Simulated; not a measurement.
`CC(C)CCSCCC(C)C`, one more setting.

```yaml
crystal:
  periodic: [false, false, false]
  atoms:
    - {symbol: C, position_ang: [-1.531939, 1.662557, -2.754412]}
    - {symbol: C, position_ang: [-2.263033, 0.533192, -2.040537]}
    - {symbol: C, position_ang: [-3.750443, 0.834923, -1.918323]}
    - {symbol: C, position_ang: [-1.624925, 0.183485, -0.691912]}
    - {symbol: C, position_ang: [-1.655875, 1.297705, 0.339591]}
    - {symbol: S, position_ang: [-1.019087, 0.857058, 1.970987]}
    - {symbol: C, position_ang: [0.732489, 0.560041, 1.620586]}
    - {symbol: C, position_ang: [1.100505, -0.904418, 1.450202]}
    - {symbol: C, position_ang: [2.561341, -1.142518, 1.072868]}
    - {symbol: C, position_ang: [3.525220, -0.659908, 2.148155]}
    - {symbol: C, position_ang: [2.790431, -2.616978, 0.774087]}
    - {symbol: H, position_ang: [-1.926281, 1.804835, -3.763698]}
    - {symbol: H, position_ang: [-1.646180, 2.612758, -2.225468]}
    - {symbol: H, position_ang: [-0.461865, 1.453919, -2.840220]}
    - {symbol: H, position_ang: [-2.161522, -0.366017, -2.661129]}
    - {symbol: H, position_ang: [-3.929250, 1.762029, -1.366479]}
    - {symbol: H, position_ang: [-4.279678, 0.030193, -1.400981]}
    - {symbol: H, position_ang: [-4.204922, 0.954587, -2.904964]}
    - {symbol: H, position_ang: [-2.126155, -0.693786, -0.270365]}
    - {symbol: H, position_ang: [-0.585046, -0.109480, -0.870035]}
    - {symbol: H, position_ang: [-1.115660, 2.181428, -0.009915]}
    - {symbol: H, position_ang: [-2.683074, 1.612452, 0.541214]}
    - {symbol: H, position_ang: [1.279935, 1.001455, 2.455659]}
    - {symbol: H, position_ang: [0.997627, 1.139399, 0.730202]}
    - {symbol: H, position_ang: [0.456203, -1.348548, 0.686256]}
    - {symbol: H, position_ang: [0.874524, -1.439315, 2.380306]}
    - {symbol: H, position_ang: [2.765169, -0.575098, 0.153883]}
    - {symbol: H, position_ang: [4.560310, -0.869173, 1.866548]}
    - {symbol: H, position_ang: [3.444757, 0.414522, 2.325492]}
    - {symbol: H, position_ang: [3.330068, -1.171246, 3.096591]}
    - {symbol: H, position_ang: [2.128760, -2.970562, -0.020913]}
    - {symbol: H, position_ang: [3.821524, -2.804211, 0.463484]}
    - {symbol: H, position_ang: [2.596053, -3.225304, 1.663209]}
basis:
  gaussian: {orbitals: def2-SVP}
magnetization: {spin_polarized: true, initial_magnetization: 0}
hamiltonian: {xc: {name: HF}, dispersion: d4}
output: {forces: true}
```

```sh
$ dft run in.yaml --threads 11 --pin off --events-out ev --progress --plain --max-ram 174080MiB --backend cpu
```

Output, abridged:

```
Functional definition: HF
2753 factors; integrals over basis functions are off by at most 1.6e-3 eV
mean field evaluation 1: about -21452.5958 eV, gradient 3.3e1 eV
mean field evaluation 2: about -21452.6090 eV, gradient 3.3e1 eV
mean field evaluation 4: about -21459.3112 eV, gradient 4.0e0 eV
mean field evaluation 8: about -21459.4120 eV, gradient 1.7e-4 eV
mean field -21459.41201152 eV, -788.6188457114 hartree, gradient 2.4e-5 eV, S^2 0.000000; 0 other end points of the search recorded, 0 dependent functions left out
reference -21459.41201152 eV, -788.6188457114 hartree; 49, 49 occupied and 219, 219 virtual orbitals, 2753 factors
Total energy: -21462.31911860 eV, -788.7256799260 hartree
Atom 0 at    -1.531939     1.662557    -2.754412 Å, force     0.059773     0.136814    -0.048553 eV/Å
Atom 1 at    -2.263033     0.533192    -2.040537 Å, force     0.037812    -0.156689    -0.026933 eV/Å
Atom 2 at    -3.750443     0.834923    -1.918323 Å, force    -0.149002     0.064874     0.021742 eV/Å
Atom 3 at    -1.624925     0.183485    -0.691912 Å, force     0.120801    -0.168319     0.021995 eV/Å
Atom 4 at    -1.655875     1.297705     0.339591 Å, force    -0.143253     0.273596    -0.066835 eV/Å
Atom 5 at    -1.019087     0.857058     1.970987 Å, force    -0.086911    -0.107829     0.147493 eV/Å
Atom 6 at     0.732489     0.560041     1.620586 Å, force     0.222630     0.222184    -0.036588 eV/Å
Atom 7 at     1.100505    -0.904418     1.450202 Å, force    -0.166335    -0.157079     0.016456 eV/Å
Atom 8 at     2.561341    -1.142518     1.072868 Å, force    -0.021403     0.117865    -0.147410 eV/Å
Atom 9 at     3.525220    -0.659908     2.148155 Å, force     0.093702     0.053154     0.124386 eV/Å
Atom 10 at     2.790431    -2.616978     0.774087 Å, force     0.023589    -0.158763    -0.012886 eV/Å
Atom 11 at    -1.926281     1.804835    -3.763698 Å, force     0.016960    -0.019159     0.045077 eV/Å
Atom 12 at    -1.646180     2.612758    -2.225468 Å, force     0.007637    -0.061380    -0.036371 eV/Å
Atom 13 at    -0.461865     1.453919    -2.840220 Å, force    -0.055716     0.001754     0.009646 eV/Å
Atom 14 at    -2.161522    -0.366017    -2.661129 Å, force    -0.013400     0.089185     0.055615 eV/Å
Atom 15 at    -3.929250     1.762029    -1.366479 Å, force     0.012753    -0.064471    -0.038989 eV/Å
Atom 16 at    -4.279678     0.030193    -1.400981 Å, force     0.037201     0.036256    -0.025382 eV/Å
Atom 17 at    -4.204922     0.954587    -2.904964 Å, force     0.025575    -0.016549     0.038876 eV/Å
Atom 18 at    -2.126155    -0.693786    -0.270365 Å, force     0.052350     0.086563    -0.041243 eV/Å
Atom 19 at    -0.585046    -0.109480    -0.870035 Å, force    -0.126053     0.030537     0.019651 eV/Å
Atom 20 at    -1.115660     2.181428    -0.009915 Å, force    -0.074147    -0.116129     0.024986 eV/Å
Atom 21 at    -2.683074     1.612452     0.541214 Å, force     0.129775    -0.034846    -0.062902 eV/Å
Atom 22 at     1.279935     1.001455     2.455659 Å, force    -0.053254    -0.068774    -0.113919 eV/Å
Atom 23 at     0.997627     1.139399     0.730202 Å, force     0.006169    -0.089846     0.111180 eV/Å
Atom 24 at     0.456203    -1.348548     0.686256 Å, force     0.086712     0.059348     0.095446 eV/Å
Atom 25 at     0.874524    -1.439315     2.380306 Å, force     0.010853     0.060419    -0.084499 eV/Å
Atom 26 at     2.765169    -0.575098     0.153883 Å, force    -0.012788    -0.060576     0.083997 eV/Å
Atom 27 at     4.560310    -0.869173     1.866548 Å, force    -0.053075     0.011252     0.006264 eV/Å
Atom 28 at     3.444757     0.414522     2.325492 Å, force     0.008159    -0.072805    -0.022622 eV/Å
Atom 29 at     3.330068    -1.171246     3.096591 Å, force     0.006878     0.034510    -0.052664 eV/Å
Atom 30 at     2.128760    -2.970562    -0.020913 Å, force     0.039455     0.026340     0.037307 eV/Å
Atom 31 at     3.821524    -2.804211     0.463484 Å, force    -0.052096     0.014308     0.007981 eV/Å
Atom 32 at     2.596053    -3.225304     1.663209 Å, force     0.008652     0.034256    -0.050300 eV/Å
Dipole moment:     0.162741    -0.009516    -0.353663 e Å
```

Run time 4.1 s (11 threads of an AMD EPYC 7R13 on a shared host); peak host memory 1.4 GiB.
